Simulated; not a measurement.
Coupled-cluster diagnostics for CrI₂.

Geometry of the quintet (PBE0-D4/def2-TZVP):

```xyz
3

Cr    0.000    0.000    0.000
I     1.306    1.510    1.562
I    -1.307   -1.510   -1.562
```

In the def2 sets I takes a core potential; there is no spin–orbit coupling. Correlated methods freeze 13 core orbitals; core or outer-core shells of Cr, I are correlated, in sets that lack core-valence functions. In CCSD on the charge 1 quartet the largest single amplitude is 0.32, so its Hartree–Fock determinant may place the open shell otherwise than the density functionals do. The geometry of the triplet was relaxed on an unsound state (⟨S²⟩ 3.04, where a pure state has 2.00).

Geometry of the charge 0 triplet (PBE0-D4/def2-TZVP):

```xyz
3

Cr    0.000    0.000    0.000
I     1.992    0.651   -1.397
I    -1.992   -0.651    1.397
```

(1) Estimate the CCSD(T) correlation energy, the shares of MP2 and (T), T1 and the reference's ⟨S²⟩ for: charge 0, quintet, own geometry in def2-SVP; charge 0, triplet, own geometry in def2-SVP; charge 1, quartet, vertical in def2-SVP; and the rough time on 4 threads of Arm Neoverse V2 on a shared host.

Results:

(1) 
```
                          state     basis  correlation (eV)  MP2 share (%)  (T) share (%)     T1  ⟨S²⟩ (pure)  wall time                                                remarks
charge 0, quintet, own geometry  def2-SVP           -12.978           91.3            2.3  0.014  6.01 (6.00)      6.5 s                                                      –
charge 0, triplet, own geometry  def2-SVP           -14.209           83.2            6.4  0.014  3.01 (2.00)       12 s  flagged by the program, spin-contaminated (⟨S²⟩ 3.01)
    charge 1, quartet, vertical  def2-SVP           -13.575           86.1            4.3  0.066  5.62 (3.75)      8.5 s        large T1 (0.066), spin-contaminated (⟨S²⟩ 5.62)
```
Customary marks for T1 are 0.02 (closed shells), 0.045 (open shells) and about 0.05 (3d metals). T1 exceeds 0.02 in 1 of 3 rows and 0.045 in 1; the higher it lies, the less the single-reference result can be trusted.
